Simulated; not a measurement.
Values are calculated unless marked as measured or tabulated.
Species: the astatine ion At71+. Configuration: [Ne] 3s2 3p2 (the NIST ground configuration). Level of theory: Dirac Kohn-Sham, exchange-only PBE, spin-unpolarised, spherical densities, finite nucleus; open shells fill j = l - 1/2 first; Fermi nuclear charge, rms radius 5.5391 fm (a radial shooting solver on a logarithmic mesh with Libxc functionals).

Normalised radial functions P(r) = r R(r) (large component), r in bohr:

```
   r/bohr * 2s1/2 (the largest magnitude, 4.01, reaches the edge; | marks zero)
 0.000816                             |    *
 0.001013                             |     *
 0.001257                             |      *
  0.00156                             |       *
 0.001936                             |         *
 0.002403                             |          *
 0.002958                             |           *
 0.003672                             |            *
 0.004557                             |             *
 0.005656                             |              *
 0.007019                             |              *
 0.008711                             |             *
  0.01081                             |           *
  0.01331                             |        *
  0.01652                             |   *
   0.0205                           * |
  0.02545                   *         |
  0.03158            *                |
   0.0392      *                      |
  0.04865  *                          |
   0.0599  *                          |
  0.07434      *                      |
  0.09226            *                |
   0.1145                   *         |
   0.1421                        *    |
   0.1764                           * |
   0.2189                             *
   0.2695                             *
   0.3345                             *
   0.4151                             *
   0.5152                             *
```

2s1/2: eigenvalue -23459 eV, 1 radial node at r = 0.0190 bohr, <r> = 0.0629 bohr, 90 % of the charge inside 0.0987 bohr.

The calculation behind this needed 0.05 s of wall time on one thread (processor not recorded).
